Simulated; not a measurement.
Computed with frozen-core CCSD(T)/cc-pVTZ // B3LYP-D3(BJ)/def2-TZVP.

Input:
```yaml
crystal:
  periodic: [false, false, false]
  atoms:
    - { symbol: C, position_ang: [-0.185292, -0.960155, -0.149027] }
    - { symbol: C, position_ang: [-1.037211, 0.305778, -0.046563] }
    - { symbol: O, position_ang: [0.177678, 1.057958, 0.521975] }
    - { symbol: C, position_ang: [1.069523, -0.124993, 0.109418] }
    - { symbol: H, position_ang: [-0.390528, -1.678338, 0.639562] }
    - { symbol: H, position_ang: [-0.214822, -1.454494, -1.115406] }
    - { symbol: H, position_ang: [-1.320745, 0.772149, -0.985916] }
    - { symbol: H, position_ang: [-1.82598, 0.35337, 0.695715] }
    - { symbol: H, position_ang: [0.384312, 1.930196, 0.139943] }
    - { symbol: H, position_ang: [1.642377, 0.166269, -0.766529] }
    - { symbol: H, position_ang: [1.700689, -0.367741, 0.956827] }
basis:
  gaussian: { orbitals: cc-pVTZ }
correlation:
  method: ccsd_t
total_charge: 1
```

Output:

```
Functional definition: HF
1249 factors; integrals over basis functions are off by at most 9.9e-4 eV
mean field evaluation 1: about -5228.8105 eV, gradient 4.5e1 eV
mean field evaluation 2: about -5228.8125 eV, gradient 4.5e1 eV
mean field evaluation 4: about -5233.0702 eV, gradient 4.3e0 eV
mean field evaluation 8: about -5233.1185 eV, gradient 1.7e-4 eV
mean field evaluation 16: about -5233.1186 eV, gradient 2.1e-1 eV
mean field -5233.11847739 eV, -192.3135569090 hartree, gradient 1.6e-6 eV, S^2 0.000000; 0 other end points of the search recorded, 0 dependent functions left out
4 core orbitals not correlated
reference -5233.11847739 eV, -192.3135569090 hartree; 12, 12 occupied and 202, 202 virtual orbitals, 1249 factors
second order -19.97118497 eV of doubles, -0.00000000 eV of singles
cycle   1  -20.37202650 eV  change   -4.0e-1 eV  update   8.6e-2
cycle   2  -20.86185697 eV  change   -4.9e-1 eV  update   2.4e-2
cycle   3  -20.95340458 eV  change   -9.2e-2 eV  update   1.1e-2
cycle   4  -20.94601395 eV  change    7.4e-3 eV  update   2.5e-3
cycle   5  -20.94779837 eV  change   -1.8e-3 eV  update   1.1e-3
cycle   6  -20.94805554 eV  change   -2.6e-4 eV  update   3.5e-4
cycle   7  -20.94786330 eV  change    1.9e-4 eV  update   1.5e-4
cycle   8  -20.94787524 eV  change   -1.2e-5 eV  update   5.0e-5
cycle   9  -20.94787217 eV  change    3.1e-6 eV  update   1.6e-5
perturbative correction -0.81044855 eV, -0.0297834349 hartree
Total energy: -5254.87679811 eV, -193.1131604470 hartree
```

Cost: very roughly 40 core-seconds.
